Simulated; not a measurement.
The numbers below are computed, except where a source is named.
All-electron atom: the tellurium ion Te+ in [Kr] 4d10 5s2 5p2 4f1 (not the ground configuration). Code: a radial shooting solver on a logarithmic mesh with Libxc functionals. Model: Dirac Kohn-Sham, PBE, spin-unpolarised, spherical densities, point nucleus; open shells fill j = l - 1/2 first.

Normalised radial functions P(r) = r R(r) (large component), r in bohr:

r	4d3/2
0.001136	0.0000
0.001576	0.0000
0.002171	0.0000
0.003014	0.0001
0.00415	0.0002
0.005761	0.0004
0.007934	0.0010
0.01101	0.0025
0.01517	0.0057
0.02106	0.0133
0.029	0.0294
0.03993	0.0625
0.05543	0.1276
0.07634	0.2353
0.106	0.3914
0.1459	0.5459
0.2026	0.5940
0.279	0.3898
0.3873	-0.1255
0.5334	-0.7354
0.7404	-1.1001
1.02	-1.0028
1.415	-0.6180
1.949	-0.2645
2.706	-0.0696
3.726	-0.0103
5.173	-0.0006
7.124	0.0000
9.889	0.0000
13.62	0.0000
18.91	0.0000
26.03	0.0000

4d3/2: eigenvalue -57.474 eV, 1 radial node at r = 0.362 bohr, <r> = 0.962 bohr, 90 % of the charge inside 1.47 bohr.

The calculation behind this took 0.24 s on one thread (processor not recorded).
